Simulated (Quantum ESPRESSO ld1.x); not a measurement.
Results of a calculation; reference values are marked as such.
Q: The mean radii <r> (bohr) of the occupied orbitals of an atom or ion are listed with their occupations. Code: ld1.x of Quantum ESPRESSO 7.5. Model: Dirac Kohn-Sham, PBEsol, spin-unpolarised, spherical densities, point nucleus.

orbital  occ.      <r>
1s1/2       2  0.01190

Name the element and its charge. Open shells, if any, are shared by 2j + 1.

A: Z = 100, fermium, charge +98: Fm98+ in [He]. The 1s radius gives Z: for a bare nucleus <r> = (2 gamma + 1)/(2Z) with gamma = sqrt(1 - (Z/c)^2), 0.01184 bohr for Z = 100, and screening makes it slightly larger (0.01190 here). The occupations add up to 2, and the charge is Z minus that.

The run behind this needed 0.54 s of wall time on one thread (processor not recorded).
